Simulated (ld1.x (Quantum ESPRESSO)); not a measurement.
Scattering properties, ultrasoft potential for W

| Property | Result |
| --- | --- |
| Element | W |
| Generator | ld1.x (Quantum ESPRESSO) 7.5 |
| Type | ultrasoft |
| Functional | PBE |
| Relativity | scalar-relativistic |
| Frozen core | [Kr] 4d10 4f14 |
| Valence charge | 14 |
| Reference configuration | 5s2 5p6 5d4 6s2 6p0 |
| Partial waves | 5s (bound): rcut 1.35, rcutus 1.70 bohr; 6s (bound): rcut 1.35, rcutus 1.70 bohr; 5p (bound): rcut 2.00, rcutus 2.40 bohr; 6p (bound, empty): rcut 2.00, rcutus 2.40 bohr; 5d (bound): rcut 2.00, rcutus 2.50 bohr; 5d channel at 0.7 Ry: rcut 2.00, rcutus 2.50 bohr |
| Local potential | all-electron potential smoothed inside 1.30 bohr (lloc = -1) |
| Core correction | Bessel-smoothed model core, default radius (core density twice the valence density) |
| Augmentation charge | PSQ, inside the norm-conserving radii |

The phase is arctan(r·u′/u) with u = r·R(r), unwrapped; energies in Ry, scanned from -8 to 5 Ry. A pole is an energy at which the radial function vanishes at the test radius. The pseudo phase is shifted by a multiple of π to meet the all-electron one at the reference energy, and phase errors are pseudo minus all-electron; the curves can meet again beyond the range given. Levels narrower than the energy grid can be missing from the lists of poles.

| channel | radius (bohr) | reference energy (Ry) | poles, all-electron | poles, pseudo | unbroken range about the reference energy with phases within 0.05 rad | phase error 1 Ry above the reference energy (rad) |
| --- | --- | --- | --- | --- | --- | --- |
| s | 2.69 | -0.42 | -5.79, 1.99 | -5.79, 2.00 | the whole range | +0.000 |
| p | 2.69 | -0.10 | -3.10, 3.62 | -3.09, -2.39, 2.35 | -1.8 to 0.4 | -0.199 |
| d | 2.69 | -0.33 | 0.24 | 0.24, 2.87 | below 1.8 | +0.000 |

The ghost test of this file was not conclusive. Its overlap operator is not positive definite in a basis up to 400 Ry (lowest eigenvalue s -0.02, p -0.50), so the file is unfit for use: the generalised eigenproblem breaks down once the basis is large enough, and its test numbers describe a broken file.

Phases in the p channel:

```tsv
E (Ry)	all-electron	pseudo
-8.00	1.432	4.576
-7.76	1.429	4.574
-7.52	1.427	4.571
-7.28	1.424	4.569
-7.04	1.421	4.566
-6.80	1.418	4.563
-6.56	1.415	4.560
-6.32	1.411	4.557
-6.08	1.407	4.554
-5.84	1.403	4.550
-5.60	1.398	4.546
-5.36	1.393	4.542
-5.12	1.387	4.537
-4.88	1.380	4.532
-4.64	1.373	4.525
-4.40	1.363	4.518
-4.16	1.350	4.508
-3.92	1.333	4.495
-3.68	1.301	4.470
-3.44	1.209	4.396
-3.20	-1.136	2.016
-2.96	-1.683	1.489
-2.72	-1.744	1.467
-2.48	-1.775	-1.521
-2.24	-1.798	-2.001
-2.00	-1.819	-1.896
-1.76	-1.841	-1.889
-1.52	-1.866	-1.899
-1.28	-1.895	-1.920
-1.04	-1.931	-1.948
-0.80	-1.975	-1.988
-0.56	-2.035	-2.042
-0.32	-2.118	-2.121
-0.08	-2.242	-2.242
0.16	-2.439	-2.448
0.40	-2.764	-2.818
0.64	-3.243	-3.394
0.88	-3.725	-3.924
1.12	-4.055	-4.239
1.36	-4.256	-4.418
1.60	-4.382	-4.529
1.84	-4.466	-4.605
2.08	-4.527	-4.662
2.32	-4.573	-4.707
2.56	-4.609	-4.747
2.80	-4.639	-4.782
3.04	-4.664	-4.816
3.28	-4.686	-4.851
3.52	-4.705	-4.887
3.76	-4.723	-4.928
4.00	-4.739	-4.976
4.24	-4.755	-5.035
4.48	-4.771	-5.112
4.72	-4.787	-5.220
4.96	-4.803	-5.379
```

Run time: the calculation behind this needed 1.3 s on one thread (processor not recorded).
